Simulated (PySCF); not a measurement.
# NMR parameters of Zr(C5H4F)Cl3

Zr(C5H4F)Cl3, C5H4Cl3FZr, point group C1.

Geometry:
```csv
atom,x (Å),y (Å),z (Å)
Zr1,0.073,0.063,-1.358
C2,0.409,-1.095,0.875
F3,0.927,-2.308,0.896
C4,1.151,0.103,0.907
C5,0.207,1.163,0.846
C6,-1.090,0.604,0.758
C7,-0.968,-0.809,0.756
H8,2.234,0.186,0.975
H9,0.444,2.227,0.849
H10,-2.021,1.163,0.678
H11,-1.767,-1.545,0.688
Cl12,2.294,0.057,-2.133
Cl13,-0.947,1.941,-2.335
Cl14,-0.965,-1.794,-2.357
```

GIAO calculations in PySCF 2.14.0 with density-fitted response routines on the PBE0-D3(BJ)/def2-SVP structure: isolated species, scalar relativity only through the core potential, equivalent atoms averaged; basis pcSseg-1 (def2-TZVP on Zr).

Task: Give the isotropic shieldings (ppm) with KT2, PBE0.

Result: 
| atoms | environment | KT2 | PBE0 |
| --- | --- | --- | --- |
| Cl12/Cl13/Cl14 | chlorine bonded to Zr | 439 | 474 |
| F3 | fluorine bonded to C | 288.5 | 305.3 |
| C2 | carbon bonded to 2 C, F, Zr | 30.9 | 24.9 |
| C5/C6 | carbon bonded to 2 C, Zr, H | 79.4 | 71.8 |
| C4/C7 | carbon bonded to 2 C, Zr, H | 84.7 | 77.5 |
| H8/H11 | hydrogen on a carbon bonded to 2 C, Zr | 24.99 | 24.86 |
| H9/H10 | hydrogen on a carbon bonded to 2 C, Zr | 25.19 | 25.08 |
| HOMO–LUMO gap (eV) | – | 3.76 | 5.73 |

Task: And the chemical shifts, against references computed in the same way?

Result: 
| atoms | nucleus, reference | KT2 | PBE0 |
| --- | --- | --- | --- |
| Cl12/Cl13/Cl14 | 35Cl, HCl | 503 | 470 |
| F3 | 19F, CFCl3 | -150.0 | -128.0 |
| C2 | 13C, TMS | 152.3 | 159.5 |
| C5/C6 | 13C, TMS | 103.8 | 112.6 |
| C4/C7 | 13C, TMS | 98.5 | 106.9 |
| H8/H11 | 1H, TMS | 6.19 | 6.41 |
| H9/H10 | 1H, TMS | 5.99 | 6.19 |

Task: Which part of the shielding of Cl12/Cl13/Cl14 depends on the functional?

Result: Diamagnetic: KT2 1151, PBE0 1149 ppm; paramagnetic: KT2 -712, PBE0 -675 ppm. The diamagnetic part, set mainly by inner electrons, hardly moves; the paramagnetic part goes with low-lying magnetically allowed excitations and carries the spread.

Zr is described by an effective core potential, so it has no shielding of its own here; spin–orbit effects on the atoms bonded to it, which can be large, are absent, and the values of these neighbours are rough. The averaged Cl atoms aren't alike in the static structure (σ from 407 to 457 ppm); the average presumes fast exchange among these sites. Unscaled 19F shifts against computed CFCl3 carry errors that often reach 10 to 50 ppm.

Wall times with 14 atoms in the input: PBE0/pcSseg-1 Zr:def2-TZVP NMR shielding, 3.1 min; KT2/pcSseg-1 Zr:def2-TZVP NMR shielding, 3.7 min. They ran on one thread of Intel Xeon at 2.5 GHz. Each time covers all that its run computed. The hosts were shared with other jobs, which can slow a run.
